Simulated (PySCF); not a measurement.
An unknown is described by computed data only.

Formula: C6H9FO.

* Rotational structure: rotational constants A, B, C: 2.842, 2.191, 1.467 GHz [GFN2-xTB]
* Polarisability: 69.8 au [CAM-B3LYP/def2-SVPD]
* 1H NMR: chemical shifts (computed TMS as zero) by class: 4.86 (1 H), 4.69 (1 H), 4.23 (1 H), 4.05 (1 H), 3.66 (1 H), 1.16 (1 H), 0.82 (1 H), 0.80 (1 H), 0.42 (1 H) ppm [GIAO PBE0/pcSseg-1]
* UV, strongest line: among the 8 lowest singlet transitions: S3 at 8.07 eV (154 nm, f = 0.036) [TDDFT CAM-B3LYP/def2-SVPD]
* Dipole: 1.30 D [CAM-B3LYP/def2-SVPD]
* 13C NMR: chemical shifts (computed TMS as zero) by class: 102.4 (1 C), 79.4 (1 C), 79.4 (1 C), 29.9 (1 C), 20.2 (1 C), 7.1 (1 C) ppm [GIAO PBE0/pcSseg-1]
* UV, first state: lowest singlet excitation: 7.38 eV (168 nm, f = 0.006) [TDDFT CAM-B3LYP/def2-SVPD]

The electronic properties come from PySCF, for the isolated species, density fitting. Levels stand in brackets. Isolated species at its GFN2-xTB geometry (one conformer only). Each NMR value is the plain mean over a class of atoms that symmetry, rotation or inversion makes alike.

Task: What is the compound? Reason from the data.

Result: Numbering: `[F:1][C@@H:2]1[CH2:3][O:4][CH2:5][C:6]12[CH2:7][CH2:8]2`. Its formula, C6H9FO, gives 2 degrees of unsaturation: 2 rings and 0 π bonds in the structure found. 6 carbons fall into 6 classes; from least to most shielded: sp3 C–F carbon [C2] (102.4 ppm), ring sp3 carbon bound to oxygen [C5] (79.4 ppm), ring sp3 carbon bound to oxygen [C3] (79.4 ppm), sp3 carbon at a ring junction [C6] (29.9 ppm), three-membered-ring carbon [C8] (20.2 ppm), three-membered-ring carbon [C7] (7.1 ppm). Hydrogen classes from least to most shielded: 1 H on an sp3 C–F carbon, C2 (4.86 ppm), 1 H on an sp3 carbon bound to oxygen, C3 (4.69 ppm), 1 H on an sp3 carbon bound to oxygen, C5 (4.23 ppm), 1 H on an sp3 carbon bound to oxygen, C3 (4.05 ppm), 1 H on an sp3 carbon bound to oxygen, C5 (3.66 ppm), 1 H on a three-membered-ring carbon, C7 (1.16 ppm), 1 H on a three-membered-ring carbon, C8 (0.82 ppm), 1 H on a three-membered-ring carbon, C8 (0.80 ppm), 1 H on a three-membered-ring carbon, C7 (0.42 ppm). The optimised geometry has point group C1 and is an asymmetric top. Structure: `C1OCC2([C@@H]1F)CC2`. Computed isomers that give other values at the same levels: `CCCC(=C=O)CF` (13C chemical shifts (computed TMS as zero) by class: 204.1 (1 C), 83.5 (1 C), 33.8 (1 C), 30.7 (1 C), 28.9 (1 C), 16.6 (1 C) ppm); `CO/C=C/C/C=C\F` (13C chemical shifts (computed TMS as zero) by class: 156.7 (1 C), 156.1 (1 C), 120.3 (1 C), 103.5 (1 C), 55.9 (1 C), 27.4 (1 C) ppm); `C=C[C@@H]1C[C@@H](CF)O1` (13C chemical shifts (computed TMS as zero) by class: 151.8 (1 C), 121.0 (1 C), 89.5 (1 C), 84.1 (1 C), 77.0 (1 C), 36.1 (1 C) ppm). The assignments are read from this structure; whether some other isomer fits the data as well wasn't checked. The mirror image fits equally.

Wall times with 17 atoms in the input: PBE0/pcSseg-1 NMR shielding (4 runs), 24 to 58 s each; TDDFT CAM-B3LYP/def2-SVPD, 4.6 min. They ran on one thread of Arm Neoverse N1 or Intel Xeon at 2.5 GHz (where recorded). This isn't a like-for-like benchmark. Some hosts were shared, so the times are rough.
